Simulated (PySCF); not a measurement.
ClF₂H₂InS, neutral, multiplicity 1. Atoms are numbered in the order given.

```xyz
7

In     0.2756    -0.2085     0.0000
F      1.1142     0.5639     1.6329
F      1.1142     0.5639    -1.6329
Cl    -0.8422    -2.2629     0.0000
S     -1.1729     2.1202     0.0000
H     -0.2390     2.3072    -0.9890
H     -0.2390     2.3072     0.9890
```
Charge 0, spin multiplicity 1.

The structure is a stationary point at PBE-D3(BJ)/def2-SVP. The def2 effective core potentials stand for the cores of In; spin–orbit coupling is left out.

These are PBE/def2-TZVP (PySCF) values and carry that method's errors.

Atomic charges (e):

| atom | Mulliken | Löwdin |
|---|---|---|
| In1 | ? | -0.09 |
| F2 | ? | -0.26 |
| F3 | ? | -0.26 |
| Cl4 | ? | 0.11 |
| S5 | -0.24 | 0.27 |
| H6 | 0.24 | 0.11 |
| H7 | 0.24 | 0.11 |

### Question
What belongs in the gaps? (An estimate is asked for; the answer gives what the named calculation found.)

### Answer

- In1, Mulliken: 0.97
- F2, Mulliken: -0.45
- F3, Mulliken: -0.45
- Cl4, Mulliken: -0.31
